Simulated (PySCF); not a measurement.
C₂H₄NO (SMILES CC([NH])=O), doublet, at a GFN2-xTB geometry.

Here is a job for PySCF.
```python
from pyscf import gto, scf, dft

mol = gto.M(
    atom='''
O     0.52038037    1.10899932    0.47787017
C     0.07362476    0.04155692    0.01629218
N     0.97908963   -0.79537771   -0.38307541
C    -1.37266602   -0.31112209   -0.09746586
H    -1.87439289    0.42856119   -0.71790388
H    -1.47291315   -1.29927869   -0.53410739
H    -1.82638734   -0.28731230    0.89115672
H     1.95127056   -0.52892976   -0.29353686
''',
    basis='6-31g*',
    spin=1,
    verbose=4,
)

mf = dft.UKS(mol)
mf.xc = 'r2scan'
mf.kernel()
```

### Question
What does this run give for the nuclear repulsion energy, number of basis functions, dipole moment, Mulliken (on the basis functions themselves) charges in atom order, total energy?

### Answer

```yaml
nuclear_repulsion_energy: 114.5858 Eh
number_of_basis_functions: 64
dipole_moment: 1.21 D
Mulliken (on the basis functions themselves) charges in atom order: O1 -0.37, C2 0.56, N3 -0.56, C4 -0.62, H5 0.22, H6 0.22, H7 0.22, H8 0.34
total_energy: -208.409234 Ha
```

These values belong to the state on which the SCF converged, which isn't shown to be the lowest.
